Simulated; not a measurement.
Correlation energies from several functionals, in hartree. Species: Rh4+ [Kr] 4d5; Rn [Rn]; Sr2+ [Kr]. All-electron calculation, non-relativistic Kohn-Sham, PBE, spin-polarised, spherical densities, point nucleus. Program: a radial shooting solver on a logarithmic mesh with Libxc functionals. Every spin shell is full or empty, so the densities are truly spherical. Functionals are evaluated on that one density, not self-consistently.

[
 {"functional": "PW92", "Rh4+": "-3.9656", "Rn": "-8.9914", "Sr2+": "-3.3794"},
 {"functional": "PZ", "Rh4+": "-3.9569", "Rn": "-9.0018", "Sr2+": "-3.3775"},
 {"functional": "Wigner", "Rh4+": "-2.1125", "Rn": "-4.6459", "Sr2+": "-1.9264"},
 {"functional": "PBEsol", "Rh4+": "-2.4511", "Rn": "-5.9524", "Sr2+": "-2.0723"},
 {"functional": "P86", "Rh4+": "-2.4459", "Rn": "-5.9824", "Sr2+": "-2.0652"},
 {"functional": "OP (B88)", "Rh4+": "-2.0069", "Rn": "-4.5787", "Sr2+": "-1.7388"},
 {"functional": "TPSS", "Rh4+": "-2.1607", "Rn": "-5.3212", "Sr2+": "-1.8192"},
 {"functional": "revTPSS", "Rh4+": "-2.1854", "Rn": "-5.3668", "Sr2+": "-1.8446"},
 {"functional": "Tao-Mo", "Rh4+": "-2.0786", "Rn": "-5.2043", "Sr2+": "-1.7379"}
]

Run times: 3 timed runs behind this needed 0.17 to 0.27 s of wall time each, on one thread (processor not recorded).
